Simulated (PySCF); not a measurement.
B2(mu-H)2(H)4 (B₂H₆), SMILES B.B (of the two monomers; the molecule is their bridged dimer), neutral, multiplicity 1.

Geometry: B3LYP-D3(BJ)/def2-TZVP. The isomer is the one that the SMILES or the coordinates give; other isomers of the formula were not compared.

The numbers are results of PBE/def2-TZVPD in PySCF, not measurements.

Symmetry labels are those of the subgroup D2h that the program uses (full group D2h).

**Question.** List the valence orbital energies around the gap with their symmetry. (An estimate is asked for; the answer gives what the named calculation found.)

**Answer.** 
| orbital | symmetry | energy (eV) |
|---|---|---|
| HOMO−7 | Ag | -177.34 |
| HOMO−6 | B1u | -177.34 |
| HOMO−5 | Ag | -16.61 |
| HOMO−4 | B1u | -11.22 |
| HOMO−3 | B3u | -10.65 |
| HOMO−2 | B2u | -9.42 |
| HOMO−1 | Ag | -9.09 |
| HOMO | B3g | -7.84 |
| LUMO | B2g | -1.99 |
| LUMO+1 | Ag | -0.24 |
| LUMO+2 | B1u | 0.50 |
| LUMO+3 | Ag | 0.72 |
